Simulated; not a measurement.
Family: bis(dithiolene) complexes. All species are isolated molecules in the gas phase. Each species was relaxed from one start; no search for lower structures was made at this level. Multiplicities of some members were assumed. In the def2 sets, heavy atoms carry core potentials.

All values below come from r2SCAN-D4/def2-SVPD // r2SCAN-D4/def2-SVP.

```tsv
species	coordination number	HOMO–LUMO gap (eV)	mean distance from the central atom to its bonded neighbours (Å)
[Au(mnt)2]-	4	1.14	2.358
[Pt(mnt)2]	4	1.06	2.290
[Ni(edt)2]	4	1.25	___
[Au(edt)2]-	4	–	2.368
```

Task: Fill in the entry marked ___.

Result: 
- [Ni(edt)2], mean distance from the central atom to its bonded neighbours (Å): 2.150
